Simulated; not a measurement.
Cost and difference from CCSD(T) for [CH2(OH)]+ (multiplicity 1, 80 basis functions): one start relaxed (with any descent from a saddle) and its vibrations computed at each level with the program in def2-TZVP; correlated levels with the program's default frozen cores. Costs are ratios of processor time on one shared machine, given to one figure, and levels within a factor of 2 count as equal; they include the program's searches for a lower electronic state, finite-difference vibrations and, for the cheapest levels, a share of start-up time. The cheapest run took about 10 core-seconds; the ratios of the correlated levels grow steeply with the size of the molecule.

End geometry at CCSD(T) (restricted):

```xyz
5

C      0.2632     0.0000    -0.3153
O     -0.0745     0.0000     0.8893
H     -1.0471     0.0000     1.0480
H     -0.4784     0.0000    -1.1171
H      1.3366     0.0000    -0.5049
```
Charge +1, spin multiplicity 1.

```csv
level,relative cost,geometry steps,largest bond-length difference (Å),"mean absolute wavenumber difference, modes matched by rank (cm⁻¹)"
HF,1,8,0.025,133
MP2,2,9,0.004,21
CAM-B3LYP,2,9,0.012,12
CCSD(T),30,9,zero by definition,zero by definition
```

CCSD(T) costs about 30 times the cheapest level here. Below it, the mean wavenumber difference runs from 12 cm⁻¹ (CAM-B3LYP) to 133 cm⁻¹ (HF).

CCSD(T) is a level with limits of its own, so these are differences from it and not errors.
